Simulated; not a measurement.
Trial structure: [TiCl3(OH)]+ (intended: bonds Ti1–Cl2, Ti1–Cl3, Ti1–Cl4, Ti1–O5, O5–H6), bond O5-H6 stretched by 0.5 A.

```xyz
6

Ti     0.3200    -0.1435    -0.0146
Cl     1.9533     1.0414    -0.6827
Cl     0.9997    -0.9505     1.8351
Cl     0.3650    -1.8168    -1.3273
O     -1.1589     0.6261     0.0381
H     -2.4789     1.2431     0.1512
```
Charge +1, spin multiplicity 2.

### Question
Where does a relaxation with PBE/def2-TZVP, unrestricted take it?

### Answer
After 24 energy evaluations the energy has fallen by 58.9 kcal/mol and the intended bonds are there. Against the start: Newly counted as bonds: O5–H6 (1.46 → 0.98 Å). The end point (Cs): minimum.

Final geometry:
```xyz
6

Ti     0.2143    -0.1447     0.1305
Cl     1.9087     0.8375    -1.0235
Cl     0.7234    -0.8616     2.0847
Cl     0.6011    -1.5964    -1.5755
O     -1.2995     0.6872     0.0484
H     -2.1478     1.0777     0.3352
```

At the end point <S²> = 0.76. The multiplicity was held at 2; other spin states were not compared, and one may lie lower. Bonds are judged by distance (1.2 times the sum of covalent radii, 1.32 for bridging hydrogen, 1.5 where pieces are held stiffly; atoms across a flat four-ring of two O, N, S or halogen bridges, and doubly bridged s-block atoms, are not joined).
